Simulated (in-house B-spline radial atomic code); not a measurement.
Checks on a self-consistent run for Cf V (Cf4+), [Kr] 4d10 4f14 5s1 5p6 5d10 5f9 6s2 6p6. Level of theory: Dirac-Hartree-Fock, average of configuration, Fermi nucleus of rms radius 5.84348 fm; calculated with a radial B-spline atomic code at the basis-set limit.

```csv
orbital,q,ε (Eh),<1/r>,<r²>,small-component weight
1s1/2,2,-4999.25061,137.732,0.000218052,0.14778
2s1/2,2,-965.95666,35.3551,0.00317495,0.035304
2p1/2,2,-932.75930,35.3205,0.00215808,0.035492
2p3/2,4,-739.02593,24.5183,0.0033129,0.029187
3s1/2,2,-253.58437,12.7696,0.0205733,0.012242
3p1/2,2,-238.43565,12.6758,0.018377,0.012208
3p3/2,4,-192.63996,9.81991,0.0243884,0.010368
3d3/2,4,-169.12613,9.70263,0.0182011,0.010223
3d5/2,6,-160.25440,9.16535,0.0197829,0.0097784
4s1/2,2,-70.20043,5.46095,0.094252,0.0045199
4p1/2,2,-63.21016,5.35915,0.0931201,0.0044335
4p3/2,4,-50.73846,4.41105,0.118146,0.0037755
4d3/2,4,-39.65744,4.22906,0.115768,0.0035451
4d5/2,6,-37.40396,4.04085,0.123538,0.003381
4f5/2,6,-22.78900,3.78422,0.113249,0.0030152
4f7/2,8,-22.17905,3.71381,0.116876,0.0029473
5s1/2,1,-18.13194,2.44373,0.395458,0.0015066
5p1/2,2,-15.01238,2.33947,0.419716,0.0014152
5p3/2,4,-11.85055,1.98431,0.530631,0.0011717
5d3/2,4,-7.49728,1.77213,0.644751,0.0009701
5d5/2,6,-7.00690,1.69816,0.690507,0.00091239
5f5/2,3.8571,-2.20574,1.2608,1.26807,0.00053645
5f7/2,5.1429,-2.13408,1.23089,1.32904,0.00051479
6s1/2,2,-4.11900,1.0567,1.84059,0.0003987
6p1/2,2,-3.12352,0.956039,2.17939,0.00033113
6p3/2,4,-2.51590,0.805288,2.87953,0.00024851
```

Electron-electron repulsion V_ee = 11517.7781 hartree.

Problem. What total energy follows from the eigenvalues?

Solution. The eigenvalues count the repulsion twice, so E = Σqε - V_ee = -21523.284 - 11517.778 = -33041.062 hartree; the run printed -33041.062.

Problem. Does the Dirac virial theorem hold?

Solution. For a point nucleus E = -2c²Σq·w, with w the small-component weight. Here Σq·w = 0.87852 and c = 137.0360, so the ratio E/(-2c²Σq·w) is 1.001387; the finite nucleus accounts for the departure from 1.

Problem. What diamagnetic shielding (Lamb formula) and susceptibility (Langevin formula) do the radii give?

Solution. σ = (α²/3)Σq<1/r> = 882.5/(3·137.036²) = 15665 ppm, and χ = -0.79199×10⁻⁶·Σq<r²> = -35.97×10⁻⁶ cm³/mol with Σq<r²> = 45.421 bohr². Both are non-relativistic formulas without the paramagnetism of open shells; for so heavy an element the full relativistic shielding is larger by tens of per cent and can be twice as large.

The calculation behind this needed 1.2 s of wall time on one thread (processor not recorded).
